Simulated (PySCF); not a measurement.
# Nuclear quadrupole coupling in `C#CC(=C)CO[SiH3]`

Compound: C₅H₈OSi.
Geometry (PBE0-D3(BJ)/def2-SVP, Å), atoms numbered from 1 in this order:
```
atom  x, y, z in Å
C1    -2.8301    2.0541   -1.3834
C2    -2.1215    1.2582   -0.8020
C3    -1.2349    0.3572   -0.1348
C4    -1.6606   -0.7506    0.4888
C5     0.2234    0.7447   -0.1828
O6     1.0127   -0.1874    0.4915
Si7    2.6799   -0.1739    0.4931
H8    -3.4708    2.7485   -1.8947
H9    -2.7200   -1.0112    0.5111
H10   -0.9370   -1.4018    0.9821
H11    0.3302    1.7554    0.2593
H12    0.5223    0.8373   -1.2466
H13    3.1027   -1.3714    1.2658
H14    3.2040   -0.2380   -0.9071
H15    3.2036    1.0713    1.1363
```

Field gradients from the PBE0/pcSseg-1 density (PySCF, non-relativistic), principal values in atomic units, ordered |Vxx| ≤ |Vyy| ≤ |Vzz|:

```tsv
atom	Vxx	Vyy	Vzz
O6	-0.4150	-1.3175	1.7325
```

Task: Find the asymmetry η = (Vxx − Vyy)/Vzz and the couplings χ = eQV/h (234.96 MHz × Q in barn × V in au), with Q(17O) = −0.0256 b.

Result: 
```
atom         environment  nucleus     η  χzz (MHz)  χxx (MHz)  χyy (MHz)
  O6  silyl ether oxygen      17O  0.52     -10.42       2.50       7.92
```

Task: What is Vzz at O6 in SI units (1 au = 9.71736 × 10²¹ V/m²)?

Result: 1.7325 au = 16.835 × 10²¹ V/m².

Were the hydrogens deuterons (Q(2H) = 0.00286 b), χzz would run from 91 kHz (H14 and H15) to 231 kHz (H8).

Geometry: PBE0-D3(BJ)/def2-SVP, one conformer, isolated molecule. The small basis limits the accuracy of the gradients.

Run time: the PBE0/pcSseg-1 NMR shielding run behind this (15 atoms in its input) took 78 s (wall time) on one thread of Intel Xeon at 2.5 GHz, with a peak memory of 0.77 GiB. The host was shared with other jobs.
